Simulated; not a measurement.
Reaction R1 + R2 → P1, each structure at its B3LYP-D3(BJ)/def2-TZVP stationary point, reached from a drawn start; harmonic modes at that level show minima.
R1, H2O (SMILES O) (charge 0, multiplicity 1):
```xyz
3

O      0.00000     0.00000     0.38962
H      0.00000     0.76499    -0.19486
H      0.00000    -0.76499    -0.19486
```
R2, CH5O2 (SMILES C[O].O) (charge 0, multiplicity 2, Z-matrix in Å and degrees):
```
O
C 1 1.3656
H 2 1.0956 1 113.56
H 2 1.0991 3 112.50 1 -128.07
H 2 1.1082 3 108.26 4 -114.88
H 1 1.9665 2 99.79 3 -164.41
O 6 0.9701 1 153.23 2 1.83
H 7 0.9615 6 105.91 1 172.51
```
P1, CH7O3 (SMILES C[O].O.O) (charge 0, multiplicity 2, Z-matrix in Å and degrees):
```
C
O 1 1.3581
H 1 1.0954 2 113.89
H 1 1.1019 3 111.99 2 -128.30
H 1 1.1176 3 109.83 4 -113.14
O 5 2.1458 1 148.04 3 171.29
H 6 0.9620 5 124.04 1 138.12
H 6 0.9774 7 105.71 5 101.09
O 8 1.8478 6 162.42 7 -116.32
H 9 0.9619 8 123.90 6 -120.62
H 9 0.9768 10 106.60 8 -113.65
```

P less R. No zero-point or thermal terms; singlets are restricted closed shells; open shells are unrestricted. One arrangement of each flexible species, with no search for the lowest. No counterpoise correction.

Cores are frozen in the correlated methods.

Codes used: the program with Gaussian orbitals. Each number belongs to the level named beside it.

**Question.** What is the computed reaction energy (MP2/aug-cc-pVQZ)?

**Answer.** -31 kJ/mol

**Question.** Give the reaction energy at the level B2PLYP/def2-TZVPPD.

**Answer.** -31 kJ/mol

**Question.** Predict the reaction energy from HF/aug-cc-pVTZ.

**Answer.** -11 kJ/mol
